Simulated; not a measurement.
The numbers below are computed, except where a source is named.
Am76+, configuration [Ar] 3d1.

Code: a radial shooting solver on a logarithmic mesh with Libxc functionals. Model: non-relativistic Kohn-Sham, LB94 model potential, spin-polarised, spherical densities, point nucleus; open shells are filled with parallel spins first (spin-orbit coupling, left out, can overturn this in heavy ions); relativity is left out, which matters for an element this heavy.

Energy parts (eV):
| part | energy |
|---|---|
| kinetic | 565331.16 |
| electron-nucleus | -1177490.57 |
| Hartree | 53025.33 |
(The LB94 potential has no energy functional, so no total or exchange-correlation energy is given.)

Orbitals (lengths in bohr, moments of r in powers of bohr; r(max) is where P^2 peaks):
1s up: occ. 1; eigenvalue (eV) -114067.9; r(max) 0.01057
1s down: occ. 1; eigenvalue (eV) -114068.2; r(max) 0.01057
2s up: occ. 1; eigenvalue (eV) -25066.08; r(max) 0.05687
2s down: occ. 1; eigenvalue (eV) -25065.26; r(max) 0.05686
2p up: occ. 3; eigenvalue (eV) -24544.26; r(max) 0.04399
2p down: occ. 3; eigenvalue (eV) -24544.50; r(max) 0.04399
3s up: occ. 1; eigenvalue (eV) -10236.24; r(max) 0.1482
3s down: occ. 1; eigenvalue (eV) -10226.73; r(max) 0.1483
3p up: occ. 3; eigenvalue (eV) -10021.86; r(max) 0.1381
3p down: occ. 3; eigenvalue (eV) -10011.54; r(max) 0.1381
3d up: occ. 1; eigenvalue (eV) -9685.597; r(max) 0.1057
3d down: occ. 0; eigenvalue (eV) -9675.868; r(max) 0.1057

The highest occupied level is 3d up at -9685.6 eV. Summed over all electrons, <r^2> = 0.2535 bohr^2, which gives a Langevin (diamagnetic) susceptibility term of -0.201 x 10^-6 cm^3/mol. Spin moment in Bohr magnetons: 1. For comparison, the ionisation energy in NIST's Atomic Spectra Database is 9960 eV (theoretical). In exact Kohn-Sham theory the highest level is minus the ionisation energy; the functional's error, spin-orbit coupling or QED terms that a run lacks, the filling of open shells and the uncertainty of a tabulated value can all part the two. The spin density at the nucleus is 2.02 e/bohr^3 (1s 1.37, 2s -14.17, 3s 14.82).

Timing: the run behind this took 0.1 s on one thread (processor not recorded).
